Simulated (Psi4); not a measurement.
Here is a job for Psi4.
```
memory 2 GB

molecule {
0 2
C     1.59635121   -0.89628006    1.04901314
N     1.34955421   -0.21168926   -0.19897935
C     2.54469526   -0.06820729   -0.98585908
Si    0.04597325    0.90647050   -0.35287798
N    -1.37043076    0.07770352    0.20335648
C    -1.65611403   -1.28140315   -0.17097325
C    -2.55023071    0.81235882    0.55666985
H     0.66868391   -0.98502044    1.60735906
H     1.99021701   -1.89896573    0.85253814
H     2.69521689   -0.09138719    1.97448271
H     2.98035246   -1.05156869   -1.19008411
H     2.30290174    0.41540871   -1.92887673
H     3.30394285    0.53569674   -0.47054551
H     0.12002997    2.10106041    0.50690645
H    -2.36654545   -1.33077274   -1.00652242
H    -0.73643631   -1.77970756   -0.46388048
H    -2.09765971   -1.81662430    0.67684985
H    -3.05249999    0.32921501    1.40095832
H    -3.26414747    0.86310987   -0.27614069
H    -2.28346759    1.82635675    0.84199313
}

set {
  basis sto-3g
  reference uhf
  stability_analysis follow
  scf_type pk
}

energy('scf')
print_variables()
```

Task: Give the total energy at the level HF/STO-3G run with Psi4.

Result: -550.1470 Eh

Task: What number of basis functions does HF/STO-3G give?

Result: 52

Task: What nuclear repulsion energy does HF/STO-3G give?

Result: 400.5075 Eh

Task: Give the dipole moment at the level HF/STO-3G.

Result: 1.55 D

Task: Give the <S^2> at the level HF/STO-3G.

Result: 0.973

These values belong to the state on which the SCF converged, which isn't shown to be the lowest.
